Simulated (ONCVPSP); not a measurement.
## PBE ONCV dataset for Sm (Z = 62), scalar-relativistic all-electron reference.

Input for ONCVPSP 4.0.1:

```
# ATOM AND REFERENCE CONFIGURATION
# atsym  z   nc   nv     iexc    psfile
  Sm 62.00    9    5        4      upf
#
#   n    l    f
    1    0    2.00
    2    0    2.00
    2    1    6.00
    3    0    2.00
    3    1    6.00
    3    2   10.00
    4    0    2.00
    4    1    6.00
    4    2   10.00
    4    3    5.00
    5    0    2.00
    5    1    6.00
    5    2    1.00
    6    0    2.00
#
# PSEUDOPOTENTIAL AND OPTIMIZATION
# lmax
    3
#
#   l,   rc,      ep,       ncon, nbas, qcut
    0    2.10    0.00    3    7    5.70
    1    1.90    0.00    3    6    6.70
    2    3.50    0.00    4    9    4.80
    3    1.55    0.00    3    7   10.00
#
# LOCAL POTENTIAL
# lloc, lpopt,  rc(5),   dvloc0
    4    3    1.20    6.00
#
# VANDERBILT-KLEINMAN-BYLANDER PROJECTORs
# l, nproj, debl
    0    2    1.50
    1    3    2.30
    2    2    2.80
    3    2    2.10
#
# MODEL CORE CHARGE
# icmod, fcfact, rcfact
    3    2.25    1.65
#
# LOG DERIVATIVE ANALYSIS
# epsh1, epsh2, depsh
   -3.00    5.00    0.02
#
# OUTPUT GRID
# rlmax, drl
    6.00    0.01
#
# TEST CONFIGURATIONS
# ncnf
    4
# nvcnf
#   n    l    f
    5
    4    3    6.00
    5    0    2.00
    5    1    6.00
    5    2    0.00
    6    0    2.00
#
    5
    4    3    6.00
    5    0    2.00
    5    1    6.00
    5    2    0.00
    6    0    1.00
#
    5
    4    3    6.00
    5    0    2.00
    5    1    6.00
    5    2    0.00
    6    0    0.00
#
    5
    4    3    7.00
    5    0    2.00
    5    1    6.00
    5    2    0.00
    6    0    0.00
#
```

Command:

```bash
oncvpsp.x < Sm.dat > Sm.out
```

Resulting log (shortened: citation, most of the input echo, consistency checks and plot data are left out):

```
ONCVPSP  (Optimized Norm-Conservinng Vanderbilt PSeudopotential)
scalar-relativistic version 4.0.1

#   n    l    f        energy (Ha)
    1    0    2.00    -1.7156933E+03
    2    0    2.00    -2.8056759E+02
    2    1    6.00    -2.5028385E+02
    3    0    2.00    -6.1693987E+01
    3    1    6.00    -5.2228921E+01
    3    2   10.00    -3.9419744E+01
    4    0    2.00    -1.2464398E+01
    4    1    6.00    -9.3489518E+00
    4    2   10.00    -4.9776264E+00
    4    3    5.00    -2.9255221E-01
    5    0    2.00    -1.7168096E+00
    5    1    6.00    -9.5536575E-01
    5    2    1.00    -1.0073135E-01
    6    0    2.00    -1.4681279E-01

Reference configufation results
  iterations    32
  all-electron total energy (Ha)   -1.04271040D+04

Begin loop to  construct optimized pseudo wave functions
and semi-local pseudopoentials for all angular momenta

Calculating optimized projector #   1

 for l=   0

    Fraction of norm inside rc  0.927696
    Optimizing pswf for qcut=   5.71 a_B^-1,  ecut=  16.30 Ha
    Residual kinetic energy error=  2.61D-06 Ha

    Energy error per electron        Cutoff
         Ha          eV             Ha
         0.01000     0.27211        8.37
         0.00100     0.02721       11.19
         0.00010     0.00272       13.30
         0.00001     0.00027       15.22

Calculating optimized projector #   2

 for l=   0

    Fraction of norm inside rc  0.051061
    Optimizing pswf for qcut=   5.71 a_B^-1,  ecut=  16.30 Ha
    Residual kinetic energy error=  1.60D-06 Ha

    Energy error per electron        Cutoff
         Ha          eV             Ha
         0.01000     0.27211        5.95
         0.00100     0.02721       10.10
         0.00010     0.00272       12.72
         0.00001     0.00027       14.74

   Wellstate for l =  1  n =  7
     eigenvalue =   1.3446
     asymptotic potential =   1.8446
     half-point radius =  4.3096

   Wellstate for l =  1  n =  8
     eigenvalue =   3.6446
     asymptotic potential =   4.1446
     half-point radius =  3.7776

Calculating optimized projector #   1

 for l=   1

    Fraction of norm inside rc  0.729370
    Optimizing pswf for qcut=   6.70 a_B^-1,  ecut=  22.41 Ha
    Residual kinetic energy error=  3.34D-06 Ha

    Energy error per electron        Cutoff
         Ha          eV             Ha
         0.01000     0.27211       10.49
         0.00100     0.02721       15.19
         0.00010     0.00272       18.41
         0.00001     0.00027       20.86

Calculating optimized projector #   2

 for l=   1

    Fraction of norm inside rc  0.082459
    Optimizing pswf for qcut=   6.70 a_B^-1,  ecut=  22.41 Ha
    Residual kinetic energy error=  7.26D-06 Ha

    Energy error per electron        Cutoff
         Ha          eV             Ha
         0.01000     0.27211        9.91
         0.00100     0.02721       15.63
         0.00010     0.00272       19.16
         0.00001     0.00027       22.68

Calculating optimized projector #   3

 for l=   1

    Fraction of norm inside rc  0.096660
    Optimizing pswf for qcut=   6.70 a_B^-1,  ecut=  22.41 Ha
    Residual kinetic energy error=  6.89D-05 Ha

    Energy error per electron        Cutoff
         Ha          eV             Ha
         0.01000     0.27211       13.39
         0.00100     0.02721       18.48
         0.00010     0.00272       22.17
         0.00001     0.00027       31.44

   Wellstate for l =  2  n =  9
     eigenvalue =   2.6993
     asymptotic potential =   3.1993
     half-point radius =  6.1792

Calculating optimized projector #   1

 for l=   2

    Fraction of norm inside rc  0.743560
    Optimizing pswf for qcut=   4.80 a_B^-1,  ecut=  11.51 Ha
    Residual kinetic energy error=  1.66D-08 Ha

    Energy error per electron        Cutoff
         Ha          eV             Ha
         0.01000     0.27211        4.90
         0.00100     0.02721        6.58
         0.00010     0.00272        8.08
         0.00001     0.00027        9.11

Calculating optimized projector #   2

 for l=   2

    Fraction of norm inside rc  0.180115
    Optimizing pswf for qcut=   4.80 a_B^-1,  ecut=  11.51 Ha
    Residual kinetic energy error=  1.50D-06 Ha

    Energy error per electron        Cutoff
         Ha          eV             Ha
         0.01000     0.27211        7.25
         0.00100     0.02721        8.89
         0.00010     0.00272       10.21
         0.00001     0.00027       11.26

   Wellstate for l =  3  n =  6
     eigenvalue =   1.8074
     asymptotic potential =   2.3074
     half-point radius =  3.9919

Calculating optimized projector #   1

 for l=   3

    Fraction of norm inside rc  0.892411
    Optimizing pswf for qcut=   9.99 a_B^-1,  ecut=  49.87 Ha
    Residual kinetic energy error=  1.06D-04 Ha

    Energy error per electron        Cutoff
         Ha          eV             Ha
         0.01000     0.27211       40.12
         0.00100     0.02721       45.02
         0.00010     0.00272       51.08
         0.00001     0.00027      142.48

Calculating optimized projector #   2

 for l=   3

    Fraction of norm inside rc  0.086417
    Optimizing pswf for qcut=   9.99 a_B^-1,  ecut=  49.87 Ha
    Residual kinetic energy error=  2.67D-04 Ha

    Energy error per electron        Cutoff
         Ha          eV             Ha
         0.01000     0.27211       39.99
         0.00100     0.02721       46.34
         0.00010     0.00272       65.48
         0.00001     0.00027      146.50

Construct Vanderbilt / Kleinmman-Bylander projectors

B matrix Hermiticity error, ll=   0
   1   2    1.2347E-04

  Orthonormal projector coefficients  5.9347E+00  1.3103E+00

B matrix Hermiticity error, ll=   1
   1   2   -2.3287E-04
   1   3    4.2859E-04
   2   3    1.3560E-04

  Orthonormal projector coefficients  7.2051E+00  2.1038E+00  2.1560E-01

B matrix Hermiticity error, ll=   2
   1   2   -9.6099E-05

  Orthonormal projector coefficients -2.3237E+00  2.0117E+00

B matrix Hermiticity error, ll=   3
   1   2   -3.1947E-04

  Orthonormal projector coefficients -1.3897E+01 -4.3511E+00

Model core correction analysis
  based on d2Exc/dn_idn_j

d2excae - all-electron derivatives

   -1.986891D-02   -1.285421D-02   -9.683164D-03   -3.415018D-03
   -1.210159D-03
   -1.285394D-02   -2.630049D-02   -2.300038D-02   -8.699620D-03
   -1.572924D-03
   -9.682937D-03   -2.300036D-02   -2.318263D-02   -1.230695D-02
   -2.589554D-03
   -3.414891D-03   -8.699446D-03   -1.230684D-02   -1.758358D-02
   -1.458768D-02
   -1.210010D-03   -1.572589D-03   -2.588806D-03   -1.458377D-02
   -2.462084D-02

d2excps - pseudofunction derivatives with no core correction

   -4.797259D-02   -2.498031D-02   -1.544030D-02   -3.949551D-03
   -2.280397D-03
   -2.498152D-02   -2.603618D-02   -2.284988D-02   -8.674551D-03
   -1.639814D-03
   -1.544075D-02   -2.284976D-02   -2.379433D-02   -1.254808D-02
   -2.591871D-03
   -3.949505D-03   -8.674356D-03   -1.254797D-02   -1.802436D-02
   -1.464460D-02
   -2.280393D-03   -1.639379D-03   -2.591129D-03   -1.464070D-02
   -2.462445D-02

rms 2nd derivative error    6.793860E-03

rmatch, rhocmatch    0.9278   12.9402

Teter function model core charge with specified parameters

d2excps - pseudofunction derivatives with core correction

   -3.159333D-02   -1.750828D-02   -1.180328D-02   -3.480127D-03
   -1.634104D-03
   -1.750841D-02   -2.020371D-02   -1.898278D-02   -7.950368D-03
   -1.282506D-03
   -1.180324D-02   -1.898264D-02   -2.072060D-02   -1.185480D-02
   -2.408815D-03
   -3.480025D-03   -7.950157D-03   -1.185466D-02   -1.775303D-02
   -1.460007D-02
   -1.633980D-03   -1.282159D-03   -2.408068D-03   -1.459616D-02
   -2.458098D-02

rms 2nd derivative error    3.270822E-03

Pseudoatom total energy  -79.129351

Diagnostic tests using Vanderbilt-Kleinman-Bylander pseudopotentials
  1 or more projectors used as specified by nproj input data

   l    rcore       rmatch      e in        delta e   norm test  slope test

   0   2.1055624   2.1694918  -1.7168096   0.0000080   1.0001340   1.0001344
   0   2.1055624   2.1694918  -0.1468128   0.0000022   1.0000345   1.0000237

   1   1.9019647   1.9597124  -0.9553657   0.0000026   1.0001061   1.0001277
   1   1.9019647   1.9597124   1.3446342   0.0000301   1.0002998   1.0002998
   1   1.9019647   1.9597124   3.6446342   0.0001481   1.0003380   1.0003380

   2   3.5010352   3.6073342  -0.1007313  -0.0000004   0.9999958   0.9999954
   2   3.5010352   3.6073342   2.6992687   0.0000227   0.9996739   0.9996739

   3   1.5519263   1.5990462  -0.2925522  -0.0000759   1.0001323   1.0000673
   3   1.5519263   1.5990462   1.8074478  -0.0003104   1.0003816   1.0003816

 Testing for bound ghosts
   n   l    E NL Schr. Eq   E Basis Diag.   E Cutoff

   1   0       -1.716802       -1.716722     42.89
   2   0       -0.146811       -0.107712     42.89

   2   1       -0.955363       -0.955271     61.55

   3   2       -0.100732       -0.100474     36.17

   4   3       -0.292628       -0.291960    123.23

 Testing for highly-localized positive-energy ghosts
       l    <radius>/rc     E Basis Diag.   E Cutoff

       0        0.883932        4.988480     42.89  WARNING - GHOST(+)

       2        0.844257        3.764079     36.17  WARNING - GHOST(+)

Test configuration 0

   n   l     f        eae           eps        diff
   1   0  2.0000-1715.69330056
   2   0  2.0000 -280.56758622
   2   1  6.0000 -250.28385115
   3   0  2.0000  -61.69398661
   3   1  6.0000  -52.22892103
   3   2 10.0000  -39.41974376
   4   0  2.0000  -12.46439846
   4   1  6.0000   -9.34895176
   4   2 10.0000   -4.97762645
   4   3  5.0000   -0.29255221   -0.29262807   -7.59D-05
   5   0  2.0000   -1.71680956   -1.71680160    7.95D-06
   5   1  6.0000   -0.95536575   -0.95536314    2.61D-06
   5   2  1.0000   -0.10073135   -0.10073178   -4.30D-07
   6   0  2.0000   -0.14681279   -0.14681055    2.24D-06

    Total energies and differences
      AE_ref= -1.04271040D+04  AE_tst= -1.04271040D+04  dif=  0.00D+00
      PS_ref= -7.91293505D+01  PS_tst= -7.91293505D+01  dif= -1.10D-11
      PSP excitation error=  1.10D-11

Test configuration 1

psatom: WARNING lschvkbb convergence error n,l,iter=   4   3   1
ea(ii),et,emin,emax -9.079766E-02 -9.987743E-02 -9.987743E-02 -9.987743E-02
run_config: WARNING for fully non-local PS atom, stg. 2
 WARNING no output for configuration 2

Test configuration 2

   n   l     f        eae           eps        diff
   1   0  2.0000-1715.69265027
   2   0  2.0000 -280.54641740
   2   1  6.0000 -250.26591264
   3   0  2.0000  -61.64014715
   3   1  6.0000  -52.17576397
   3   2 10.0000  -39.36971079
   4   0  2.0000  -12.42706189
   4   1  6.0000   -9.31766422
   4   2 10.0000   -4.95690466
   4   3  6.0000   -0.31476968   -0.32842039   -1.37D-02
   5   0  2.0000   -1.81649468   -1.80289335    1.36D-02
   5   1  6.0000   -1.07952524   -1.07433406    5.19D-03
   6   0  1.0000   -0.30941415   -0.30824089    1.17D-03

    Total energies and differences
      AE_ref= -1.04271040D+04  AE_tst= -1.04269940D+04  dif=  1.10D-01
      PS_ref= -7.91293505D+01  PS_tst= -7.90261767D+01  dif=  1.03D-01
      PSP excitation error=  6.88D-03

Test configuration 3

   n   l     f        eae           eps        diff
   1   0  2.0000-1715.95786761
   2   0  2.0000 -280.80988781
   2   1  6.0000 -250.52957424
   3   0  2.0000  -61.90160557
   3   1  6.0000  -52.43726111
   3   2 10.0000  -39.63139218
   4   0  2.0000  -12.68914966
   4   1  6.0000   -9.58000331
   4   2 10.0000   -5.21961853
   4   3  6.0000   -0.57733945   -0.59255114   -1.52D-02
   5   0  2.0000   -2.08170370   -2.06792401    1.38D-02
   5   1  6.0000   -1.34253373   -1.33703843    5.50D-03

    Total energies and differences
      AE_ref= -1.04271040D+04  AE_tst= -1.04265864D+04  dif=  5.18D-01
      PS_ref= -7.91293505D+01  PS_tst= -7.86199873D+01  dif=  5.09D-01
      PSP excitation error=  8.24D-03

Test configuration 4

sratom: WARNING failed to converge
run_config: WARNING  for AE atom,
 WARNING no output for configuration 5
run_config: WARNING self-consistency failed to converge
```

The run took about 9.2 s on one core of a shared server CPU.
